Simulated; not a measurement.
The gradient vanishes at this geometry of PH4 (point group D2d).

```xyz
5

P      0.0000     0.0000     0.0000
H      1.3570     0.0000     0.4342
H      0.0000     1.3570    -0.4342
H     -1.3570     0.0000     0.4342
H      0.0000    -1.3570    -0.4342
```
Charge 0, spin multiplicity 2.

Task: Minimum or saddle, according to CAM-B3LYP/def2-TZVP, unrestricted?

Result: First-order saddle, 1098i cm⁻¹. Vibrational wavenumbers (cm⁻¹): 1098i, 972, 1102, 1102, 1435, 2091 (the lowest ones). The lowest imaginary mode moves mainly H2, H3, H4, H5. Stepping along it and relaxing lowers the energy by 13.0 kcal/mol: the bonds are kept, in a shape that is four-coordinate with largest angles of 171° and 100° (that point against this one: H–P 1.40/1.52 against 1.42 Å; sorted bond angles differing by up to 44°), and the point group is then C2v (minimum). At the final point <S²> = 0.76.
